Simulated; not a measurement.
Sn(eta1-allyl)H3 (C3H8Sn). Charge 0, multiplicity 1. Geometry r2SCAN-D4/def2-SVP, basis def2-TZVP.

| run | HOMO (eV) | LUMO (eV) |
| --- | --- | --- |
| A | -6.83 | -0.20 |
| B | -6.37 | -0.52 |
| C | -5.82 | -1.11 |
| D | -5.98 | -0.85 |
| E | -5.99 | -1.33 |

In the def2 sets Sn takes a core potential; there is no spin–orbit coupling. Another isomer (singlet) lies 0.06 eV lower at PBE0-D4/def2-TZVP; other spin states weren't run for this one.

Q: The runs used LDA (SPW92), PBE, PBE0, r2SCAN, r2SCANh. Estimate which is which.

A: A PBE0 (25 % exact exchange); B r2SCANh (10 % exact exchange); C PBE (0 % exact exchange); D r2SCAN (0 % exact exchange); E LDA (SPW92) (0 % exact exchange). Exact exchange lowers occupied and raises empty levels; among semilocal functionals meta-GGAs tend to open the gap a little, and such runs are hard to tell apart. The gap grows from 4.65 eV (LDA (SPW92)) to 6.64 eV (PBE0).

Run times: 5 timed runs behind this (inputs of 12 atoms) took 1.1 to 3.6 s of wall time each (median 2.5 s), on 2 threads of AMD EPYC 9R14. The hosts were shared, so the times are rough. The program was a development build.
